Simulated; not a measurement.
Input (CCSD(T)/def2-SVPD):

Input:
```yaml
crystal:
  periodic: [false, false, false]
  atoms:
    - {symbol: Sn, position_ang: [0.00019442, -0.00062559, -0.09401605]}
    - {symbol: H, position_ang: [0.38164480, 0.04040989, 2.35103559]}
    - {symbol: H, position_ang: [-0.39136591, -0.00913060, 2.34976667]}
basis:
  gaussian:
    orbitals: def2-SVPD
total_charge: 2
magnetization: {spin_polarized: false}
correlation: {method: ccsd_t, electrons: outside_noble_gas}
output: {forces: true}
```

Output:

```
Functional definition: HF
integrals: 0.02 GiB planned
586 factors; integrals over basis functions are off by at most 3.0e-4 eV
mean field: 0.09 GiB planned
mean field evaluation 1: about -5815.2669 eV, gradient 8.8e0 eV
mean field evaluation 2: about -5815.2668 eV, gradient 8.8e0 eV
mean field evaluation 4: about -5815.6950 eV, gradient 4.7e-1 eV
mean field evaluation 8: about -5815.6967 eV, gradient 6.2e-5 eV
mean field evaluation 16: about -5815.6967 eV, gradient 3.1e-6 eV
mean field -5815.69666896 eV, -213.7229105634 hartree, gradient 3.1e-6 eV, S^2 0.000000; 0 other end points of the search recorded, 0 dependent functions left out
9 core orbitals not correlated
reference -5815.69666896 eV, -213.7229105634 hartree; 2, 2 occupied and 37, 37 virtual orbitals, 586 factors
densities: 0.09 GiB planned
second order -1.41017260 eV of doubles, -0.00000000 eV of singles
coupled cluster: 0.08 GiB planned
cycle   1  -1.75705916 eV  change   -3.5e-1 eV  update   5.2e-2
cycle   2  -1.91810898 eV  change   -1.6e-1 eV  update   2.0e-2
cycle   3  -1.92024237 eV  change   -2.1e-3 eV  update   2.7e-3
cycle   4  -1.92041810 eV  change   -1.8e-4 eV  update   7.5e-4
cycle   5  -1.92043390 eV  change   -1.6e-5 eV  update   1.7e-4
cycle   6  -1.92035836 eV  change    7.6e-5 eV  update   3.8e-5
cycle   7  -1.92036339 eV  change   -5.0e-6 eV  update   1.2e-5
cycle   8  -1.92037228 eV  change   -8.9e-6 eV  update   3.4e-6
cycle   9  -1.92036997 eV  change    2.3e-6 eV  update   1.0e-6
perturbative correction -0.00954328 eV, -0.0003507091 hartree
the calculation of the forces begins
Total energy: -5817.62658220 eV, -213.7938335671 hartree
Atom 0 at     0.000194    -0.000626    -0.094016 Å, force     0.000275    -0.000884    -0.132805 eV/Å
Atom 1 at     0.381645     0.040410     2.351036 Å, force     0.235626     0.015551     0.066789 eV/Å
Atom 2 at    -0.391366    -0.009131     2.349767 Å, force    -0.235901    -0.014668     0.066015 eV/Å
Dipole moment:    -0.000513     0.001650     0.248020 e Å
```
